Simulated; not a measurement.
## One reagent, a row of partners

Four-centre ligand exchange: H₂O meets different compounds of Al. Each row is one chosen step, not always the lowest open to these reactants.

Gas-phase electronic energies, without zero-point energy, by CCSD(T) at an estimated basis limit (MP2 extrapolated from triple and quadruple zeta, plus CCSD(T) − MP2 in triple zeta); the program, def2-TZVPP and QZVPP, frozen cores, on PBE0-D4/def2-TZVP structures. Extrapolation: Hartree–Fock as exp(−7.88 √X), correlation as X^−2.97. All energies, in kcal/mol, count from the separated reactants, without counterpoise correction; the start and end structures are the complexes reached by relaxing down from the saddle, and deeper ones may exist. Brackets give SMILES, or, where every atom is bracketed, only which atoms are joined. Steps whose reference was doubtful or whose search ended elsewhere are left out.

| reactants | products | broken | formed | start structure | saddle | end structure |
| --- | --- | --- | --- | --- | --- | --- |
| C₃H₉Al ([CH3][Al]([CH3])[CH3]) + H₂O | C₂H₇AlO ([CH3][Al]([CH3])[OH]) + CH₄ | Al–C, H–O | Al–O, C–H | -17.54 | -1.21 | -38.27 |
| C₂H₆AlF ([CH3][Al]([CH3])[F]) + H₂O | CH₄AlFO ([CH3][Al]([OH])[F]) + CH₄ | Al–C, H–O | Al–O, C–H | -20.73 | ? | -37.27 |
| C₂H₁₂AlNSi₂ ([CH3][Al]([CH3])[N]([SiH3])[SiH3]) + H₂O | CH₁₀AlNOSi₂ ([CH3][Al]([OH])[N]([SiH3])[SiH3]) + CH₄ | Al–C, H–O | Al–O, C–H | -18.54 | 0.35 | -36.94 |
| C₂H₆AlCl ([CH3][Al]([CH3])[Cl]) + H₂O | CH₄AlClO ([CH3][Al]([OH])[Cl]) + CH₄ | Al–C, H–O | Al–O, C–H | -21.22 | -1.14 | -36.78 |
| C₂H₇AlO ([CH3][Al]([CH3])[OH]) + H₂O | CH₅AlO₂ ([CH3][Al]([OH])[OH]) + CH₄ | Al–C, H–O | Al–O, C–H | -18.88 | 0.17 | -36.70 |
| CH₃AlCl₂ ([CH3][Al]([Cl])[Cl]) + H₂O | AlHCl₂O ([OH][Al]([Cl])[Cl]) + CH₄ | Al–C, H–O | Al–O, C–H | -23.46 | -0.36 | -33.41 |

(1) What is the height of the saddle for C₂H₆AlF ([CH3][Al]([CH3])[F]) + H₂O? (To be estimated.)

The T1 diagnostic stays at or below 0.012.

For scale, one of the runs: CCSD(T)/def2-TZVPP, 446 basis functions, launched by `dft run in.yaml --threads 4 --pin off --events-out ev --progress --plain --max-ram 46080MiB --backend cuda --devices 0, --max-vram 37GiB`. The run took 41 s on 4 CPU threads of an AMD EPYC 7R13 and a share of one NVIDIA H100 (shared host), with 0.93 GiB of host memory at its peak.

Answers

(1) Computed: -1.40 kcal/mol relative to the separated reactants, the lowest of the series; above its start structure the barrier is -1.40 − (-20.73) ≈ 19.33 kcal/mol.
